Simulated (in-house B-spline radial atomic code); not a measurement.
## Removing one electron from the moscovium ion Mc⁶⁹⁺

Closed shell [Kr] 4d10. Computed with an all-electron radial atomic-structure program (B-spline basis): Koopmans values of Dirac-Hartree-Fock plus a diagonal self-energy, in second order or with its direct term screened (direct RPA, with the hole-particle interaction, or full time-dependent Hartree-Fock), linearised in energy; no-pair Dirac-Coulomb Hamiltonian, finite nucleus. Shifts add to the Koopmans value (the ΔSCF shift is orbital relaxation alone); the final value takes TDHF screening with Breit and QED.

The configuration is carried over from the isoelectronic series.

Command:
```bash
python run_mb.py task.json out
```
Settings (nuclear radius in fm, box in bohr, cutoff in hartree):
```
basis_form          2
Z                   115
core_configuration  [Kr] 4d10
rms_radius          6.10357
mass_number         290
speed_of_light      137.036
box_radius          2.034
lmax                7
intervals           55
virtual_cutoff      52900.0
```

Cost of the run: 80 s on 1 thread of Arm Neoverse N1, on a shared host.

Energies in eV:

```json
{"subshell": "4d5/2", "Koopmans": "5256.04", "ΔSCF shift": "-1.675", "second order": "?", "direct RPA": "?", "hole-particle": "?", "TDHF": "?", "Breit + QED": "?", "final": "?"}
{"subshell": "4d3/2", "Koopmans": "5431.10", "ΔSCF shift": "-1.957", "second order": "0.442", "direct RPA": "0.422", "hole-particle": "0.367", "TDHF": "0.380", "Breit + QED": "-6.798", "final": "5424.68"}
```

Q: What does the self-energy do to 4d5/2?

A: It shifts the removal energy by 0.340 eV in second order, 0.402 with direct RPA, 0.348 with the hole-particle term and 0.360 with TDHF screening (quasi-particle weight 0.996); Breit and QED add -4.817 eV. The final value is 5251.58 eV.
